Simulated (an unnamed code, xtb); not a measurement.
PBE against PBE0 for C2H5ClSi2 (SMILES [SiH3][SiH2]C#CCl), multiplicity 1. Each level is taken at its own relaxed geometries (xtb for GFN2-xTB; the unnamed code for the rest; where no basis is named, def2-TZVP; DFT functionals carry a dispersion term only where D3 is named).

The structure compared is the lowest at PBE0 among those that both levels reach and that pass the checks made (modes over 15 cm⁻¹, clear bonding, no singlet with degenerate open orbitals and, where defined, T1 under 0.022 for singlets or 0.03 for open shells and <S²> within 0.1 of the pure value). Its geometry at PBE:

```xyz
10

Si    -1.7944    -0.2418     0.2905
Si     0.1012     0.5166    -0.8780
C      1.6109     0.0471     0.0300
C      2.5956    -0.2887     0.6735
Cl     3.9141    -0.7320     1.5243
H     -3.0367     0.1453    -0.4507
H     -1.7571    -1.7313     0.4243
H     -1.8377     0.3677     1.6559
H      0.0599     2.0057    -1.0234
H      0.1440    -0.0886    -2.2463
```
Charge 0, spin multiplicity 1.

| quantity | GFN2-xTB | PBE | PBE0 |
|---|---|---|---|
| Cs saddle (mode on H atoms) above the Cs minimum (kcal/mol) | - | 1.0 | (withheld) |
| mean Cl–C bond (Å) | 1.639 | 1.631 | (withheld) |
| mean C–C bond (Å) | 1.206 | 1.223 | (withheld) |
| mean C–Si bond (Å) | 1.851 | 1.823 | (withheld) |
| mean Si–H bond (Å) | 1.467 | 1.497 | (withheld) |
| mean Si–Si bond (Å) | 2.312 | 2.352 | (withheld) |
| highest mode (cm⁻¹) | 2261 | 2174 | (withheld) |
| harmonic zero-point energy (kcal/mol) | 31.25 | 31.90 | (withheld) |

Q: Estimate the withheld PBE0 values from the levels shown.

A: 
- Cs saddle (mode on H atoms) above the Cs minimum (kcal/mol), PBE0: 1.1
- mean Cl–C bond (Å), PBE0: 1.623
- mean C–C bond (Å), PBE0: 1.210
- mean C–Si bond (Å), PBE0: 1.820
- mean Si–H bond (Å), PBE0: 1.487
- mean Si–Si bond (Å), PBE0: 2.343
- highest mode (cm⁻¹), PBE0: 2258
- harmonic zero-point energy (kcal/mol), PBE0: 33.04

PBE − PBE0: Cs saddle (mode on H atoms) above the Cs minimum (kcal/mol) 0.0; mean Cl–C bond (Å) +0.007; mean C–C bond (Å) +0.013; mean C–Si bond (Å) +0.003; mean Si–H bond (Å) +0.009; mean Si–Si bond (Å) +0.009; highest mode (cm⁻¹) -84; harmonic zero-point energy (kcal/mol) -1.14.

A dash: that level gave no like point that passes the checks.

Energy differences are electronic, without zero-point terms. The ab initio and DFT runs are restricted. Only some starts were tried; other isomers or loose complexes may lie lower. Modes are matched by rank, not by symmetry. 

PBE0 is itself an approximate functional, so these are differences between two approximations. Differences are taken before rounding.
Bonds are judged by distance (1.2 times the sum of covalent radii, 1.32 for bridging hydrogen, 1.5 where pieces are held stiffly; atoms across a flat four-ring of two O, N, S or halogen bridges, and doubly bridged s-block atoms, are not joined).
